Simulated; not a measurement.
The gradient vanishes at this geometry of [HfF5]−.

```xyz
6

Hf     0.0000     0.0000     0.0218
F      0.0000     0.0000     1.9615
F      1.9041     0.0000    -0.4958
F      0.0000     1.9041    -0.4958
F     -1.9041     0.0000    -0.4958
F      0.0000    -1.9041    -0.4958
```
Charge -1, spin multiplicity 1.

Is this stationary point a minimum or a saddle point for PBE0/def2-TZVPD with def2 ECPs, restricted as run? Give the evidence from the Hessian.

First-order saddle, 69i cm⁻¹. Harmonic wavenumbers (cm⁻¹): 69i, 172, 172, 184, 207, 207, 266, 509, 538, 538, 578, 608. The lowest imaginary mode moves mainly F4, F3, F6, F5. Stepping along it and relaxing lowers the energy by 1.98 kcal/mol: the bonds are kept, in a shape that is trigonal bipyramidal (that point against this one: sorted bond angles differing by up to 30°), and the point group is then D3h (minimum). Spin–orbit coupling is left out, which matters for heavy atoms.
